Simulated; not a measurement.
Calculated with an electronic-structure code (gas phase, PBE0-D4/def2-TZVP geometries, no zero-point term in ΔE). CBS: MP2 limit from def2 TZ/QZ plus the TZ coupled-cluster correction, frozen cores. DFT in def2-TZVPP. B3LYP here is the variant with VWN-RPA as its local correlation; programs differ in this. For Ge outer-core shells are correlated without core-valence functions, which leaves a few kJ/mol of doubt a bond. Scalar relativity is left out up to krypton. One conformer a species, not always the lowest.

Reaction (isomerisation): `CS[SiH2][GeH3]` → `C[SiH2][GeH2][SH]`

`CS[SiH2][GeH3]`:

Z-matrix (Å, degrees):
```
C
S 1 1.816
H 1 1.090 2 111.4
H 1 1.090 2 106.6 3 -118.6
H 1 1.090 2 111.0 3 122.9
Si 2 2.130 1 99.8 3 -62.5
Ge 6 2.383 2 112.1 1 64.4
H 6 1.491 2 110.4 1 -57.9
H 6 1.486 2 105.4 1 -175.8
H 7 1.537 6 110.3 2 63.6
H 7 1.539 6 111.0 2 -175.8
H 7 1.540 6 110.8 2 -56.1
```

`C[SiH2][GeH2][SH]`:

```xyz
12

C     0.856    0.093   -1.656
Si    0.977   -0.451    0.130
Ge   -1.193   -0.478    1.108
S    -2.071    1.570    0.878
H     0.292   -0.634   -2.244
H     1.848    0.197   -2.100
H     0.343    1.055   -1.722
H     1.798    0.507    0.922
H     1.603   -1.798    0.247
H    -2.188   -1.372    0.347
H    -1.212   -0.882    2.596
H    -1.053    2.193    1.494
```

```tsv
level	ΔE (kJ/mol)	difference from CCSD(T)/CBS
PBE-D4	-41.1	2.5
r2SCAN-D4	-44.4	-0.8
PBE0-D4	-43.1	0.5
B3LYP-D4	-44.1	-0.5
ωB97X-V	-43.2	0.4
ωB97M-V	-45.6	-2.0
B2PLYP	-45.9	-2.3
PBE	-41.9	1.7
r2SCAN	-44.4	-0.8
PBE0	-43.7	-0.1
B3LYP	-45.6	-2.0
HF/def2-TZVPP	-48.0	-4.4
MP2/def2-TZVPP	-47.3	-3.7
SCS-MP2/def2-TZVPP	-46.4	-2.8
CCSD/def2-TZVPP	-48.1	-4.5
CCSD(T)/def2-TZVPP	-46.9	-3.3
HF/def2-QZVPP	-47.2	-3.6
MP2/def2-QZVPP	-45.1	-1.5
SCS-MP2/def2-QZVPP	-44.3	-0.7
HF/CBS(def2)	-47.1	-3.5
MP2/CBS(def2)	-43.9	-0.3
CCSD/CBS(def2)	-44.7	-1.1
CCSD(T)/CBS	-43.6	0
```

Largest T1 diagnostic among the species: 0.012.

CCSD(T)/CBS has its own doubt, a few kJ/mol and more with outer-core shells, so smaller differences from it don't rank the levels.

Wall-clock times of runs on species here (12 atoms): PBE-D4/def2-TZVPP single point (2 runs), 1.8 to 3.4 s each; B97M-V/def2-TZVPP single point, 4.8 s; B3LYP-D4/def2-TZVPP single point (2 runs), 3.6 to 8 s each; wB97M-V/def2-TZVPP single point (2 runs), 7.5 to 18 s each; PBE0-D4/def2-TZVP relaxation (2 runs), 19 to 46 s each; CCSD(T)/def2-TZVPP single point (2 runs), 56 s to 5.3 min each. They ran on 4 threads of Arm Neoverse V1 or Intel Xeon 6975P-C. The hosts were shared, so the times are rough. The program was a development build.
